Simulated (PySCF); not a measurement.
Cartesian coordinates in Å; atom numbers follow the order of the lines, from 1:
```xyz
27

Ti    1.2241   -1.3242   -0.0257
C     1.9113   -3.1709   -0.5634
C     1.5264   -0.1325   -1.6686
C     2.4139   -0.6348    1.4934
S    -0.9779   -1.4858    0.5361
Ti   -1.6478    0.6761    0.2869
C    -2.0661    1.1487   -1.6619
C    -0.2859    2.0339    0.9985
C    -3.3781    0.9790    1.3283
H     1.7769   -3.8878    0.2637
H     1.3539   -3.5225   -1.4480
H     2.9844   -3.0862   -0.8108
H     2.6062   -0.1834   -1.8992
H     0.9559   -0.5464   -2.5177
H     1.2426    0.9208   -1.5149
H     2.9714   -1.4921    1.9108
H     3.1336    0.1006    1.0925
H     1.8138   -0.1673    2.2905
H    -2.4459    2.1847   -1.7061
H    -2.8397    0.4578   -2.0385
H    -1.1654    1.0611   -2.2913
H    -0.4151    2.0860    2.0944
H     0.7677    1.8044    0.7739
H    -0.5429    3.0151    0.5595
H    -3.2405    0.6949    2.3851
H    -3.6401    2.0503    1.2643
H    -4.1893    0.3747    0.8883
```

PySCF 2.14 calculation with geometry: PBE0-D3(BJ)/def2-SVP and σ from GIAO-B3LYP/pcSseg-1 (pcSseg-2 on Ti); one computed conformer, rapidly exchanging positions averaged, no solvent model, no relativistic terms.

Shifts are taken against calculated references (same method and geometry level): TMS for 13C (σref 179.24) and 1H (σref 31.38); TiCl4 for 49Ti (σref -1001.30); 33S (σref 485.41) against CS2.

```json
{"atoms": "Ti1/Ti6", "nucleus": "49Ti", "count": "2", "δ (ppm)": "1230"}
{"atoms": "S5", "nucleus": "33S", "count": "1", "δ (ppm)": "?"}
{"atoms": "H10/H11/H12/H13/H14/H15/H16/H17/H18/H19/H20/H21/H22/H23/H24/H25/H26/H27", "nucleus": "1H", "count": "18", "δ (ppm)": "?"}
{"atoms": "C2/C3/C4/C7/C8/C9", "nucleus": "13C", "count": "6", "δ (ppm)": "74.8"}
```

Question: Fill in the missing shifts.

Answer: 
- H10/H11/H12/H13/H14/H15/H16/H17/H18/H19/H20/H21/H22/H23/H24/H25/H26/H27: 2.12 ppm, hydrogen on a carbon bonded to Ti
- S5: 877 ppm, sulfur bonded to 2 Ti

Shifts are as computed, not scaled to solution data. Of 1328 compounds with measured shifts, 309 miss one by over three times the rms of a fit or turn the order of signals round; such compounds aren't used in these exercises. Signals without a measured value on file couldn't be tested in this way.

Timing: the B3LYP/pcSseg-1 Ti:pcSseg-2 NMR shielding run behind this (27 atoms in its input) took 81 s (wall time) on 2 threads of Intel Xeon Platinum 8559C, with a peak memory of 3.1 GiB. The host was shared with other jobs, which can slow a run.
